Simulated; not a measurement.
Basis-set series for C4H10FGa (`C[CH2][Ga]([F])[CH2]C`). Total charge 0; spin multiplicity 1. Geometry: relaxed with PBE0-D4/def2-TZVP. It is one conformer, not always the lowest.

```xyz
16

C     0.759    1.728    2.275
C     0.736    0.292    1.764
Ga   -0.039    0.078   -0.031
F    -0.793    1.575   -0.626
C    -0.176   -1.396   -1.326
C    -1.076   -1.106   -2.521
H    -0.241    2.164    2.293
H     1.167    1.784    3.289
H     1.370    2.372    1.640
H     1.743   -0.140    1.749
H     0.158   -0.352    2.437
H    -0.510   -2.289   -0.786
H     0.845   -1.626   -1.654
H    -0.749   -0.218   -3.065
H    -1.087   -1.943   -3.225
H    -2.108   -0.922   -2.214
```

```csv
functional,basis,functions,energy (Eh),HOMO (eV),LUMO (eV)
PBE0-D4,def2-TZVPP,343,-2182.76125,-7.36,-0.57
PBE0-D4,def2-QZVPP,674,-2182.81978,-7.37,-0.63
ωB97M-V,def2-TZVPP,343,-2183.07177,-9.53,1.06
ωB97M-V,def2-QZVPP,674,-2183.12848,-9.54,0.80
```

Give the rows for def2-SVP. (An estimate is asked.)

Computed: 
```
functional     basis  functions  energy (Eh)  HOMO (eV)  LUMO (eV)
   PBE0-D4  def2-SVP        152  -2182.21685      -7.32      -0.47
   ωB97M-V  def2-SVP        152  -2182.51448      -9.49       1.22
```

Positive LUMOs are unbound and depend on the basis. Scalar relativity is left out up to krypton.

Wall times of runs on this molecule (16 atoms): PBE0-D4/def2-SVP single point, 2.6 s; PBE0-D4/def2-TZVPP single point, 7.5 s; B97M-V/def2-TZVPP single point, 20 s; PBE0-D4/def2-QZVPP single point, 24 s; wB97M-V/def2-QZVPP single point, 52 s; PBE0-D4/def2-TZVP vibrational analysis, 9.2 min. They ran on 4 threads of Arm Neoverse V2. The hosts were shared, and the program was a development build.
